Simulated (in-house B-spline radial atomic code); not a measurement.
Successive ionisation energies of darmstadtium; each step leads to the configuration of the next row (after the last: bare). Dirac energy differences include first-order Breit, QED and recoil terms. NIST's values go from ground level to ground level; the uncertainty of those that are theory runs from under 0.1 % in few-electron ions to several per cent in heavy many-electron ones. Computed with an all-electron radial atomic-structure program (B-spline basis): Dirac-Hartree-Fock, jj configuration that fills j = l - 1/2 first, finite nuclei.

For ions that NIST doesn't list, the configuration is carried over from the isoelectronic series.

A number in brackets counts the electrons of a j subshell.

| ion | configuration | ionisation energy (eV) | tabulated value (eV) | tabulated kind | computed minus tabulated (eV) | highest orbital | largest mean radius (bohr) |
| --- | --- | --- | --- | --- | --- | --- | --- |
| Ds104+ | [He] 2s2 2p1/2(2) | 49816.6 | 49800 | tabulated theory | 17 | 2p1/2 | 0.040766 |
| Ds105+ | [He] 2s2 2p1/2(1) | 50652.1 | 50700 | tabulated theory | -48 | 2p1/2 | 0.040598 |
| Ds106+ | [He] 2s2 | 51594.5 | 51600 | tabulated theory | -6 | 2s1/2 | 0.04043 |
| Ds107+ | [He] 2s1 | 52230.5 | - | - | - | 2s1/2 | 0.040285 |
| Ds108+ | 1s2 | 201116.4 | 201112 | tabulated theory | 4 | 1s1/2 | 0.010113 |
| Ds109+ | 1s1 | 204374.3 | 204394 | tabulated theory | -20 | 1s1/2 | 0.010059 |

Where is the largest jump?

From Ds107+ to Ds108+, by a factor of 3.85 (52231 to 201120 eV); the highest orbital goes from 2s1/2 to 1s1/2.

Run times: 6 timed runs behind this needed 0.11 to 0.45 s of wall time each (median 0.14 s), on one thread (processor not recorded).
